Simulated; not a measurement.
Pu2+, configuration [Hg] 5f6 6p5.75 7p0.25 (fractional occupations, a model configuration). Calculated with a radial shooting solver on a logarithmic mesh with Libxc functionals: scalar-relativistic Kohn-Sham, SCAN, spin-polarised, spherical densities, finite nucleus; open shells are filled with parallel spins first (spin-orbit coupling, left out, can overturn this in heavy ions); meta-GGA in the generalised Kohn-Sham scheme; Fermi nuclear charge, rms radius 5.8948 fm.

Radial electron density D(r) = 4 pi r^2 rho(r):

```
   r/bohr * D(r) (the largest magnitude, 186, reaches the edge; | marks zero)
 0.003158 |                         *
 0.003706 |                            *
 0.004384 |                                *
 0.005145 |                                   *
 0.006037 |                                     *
 0.007085 |                                       *
 0.008381 |                                       *
 0.009835 |                                       *
  0.01154 |                                     *
  0.01354 |                                    *
  0.01589 |                                   *
   0.0188 |                                   *
  0.02206 |                                      *
  0.02589 |                                          *
  0.03039 |                                                *
  0.03566 |                                                     *
  0.04218 |                                                      *
   0.0495 |                                                   *
  0.05809 |                                               *
  0.06817 |                                           *
     0.08 |                                           *
  0.09463 |                                                *
    0.111 |                                                    *
   0.1303 |                                                  *
   0.1529 |                                          *
   0.1795 |                                  *
   0.2123 |                                *
   0.2491 |                                    *
   0.2924 |                                      *
   0.3431 |                                *
   0.4026 |                       *
   0.4763 |               *
   0.5589 |            *
   0.6559 |           *
   0.7697 |          *
   0.9032 |       *
    1.068 |     *
    1.254 |   *
    1.471 |  *
    1.727 | *
    2.043 | *
    2.397 |*
    2.813 *
    3.301 *
    3.874 *
    4.582 *
    5.377 *
    6.311 *
    7.405 *
     8.69 *
    10.28 *
```

D(r) has 4 maxima, at r = 0.00825, 0.0409, 0.115, 0.283 bohr, and minima at 0.0167, 0.0727, 0.202 bohr, inside which lie 1.83, 10.84, 30.17 electrons.

Cost: the calculation behind this needed 0.38 s of wall time on one thread (processor not recorded).
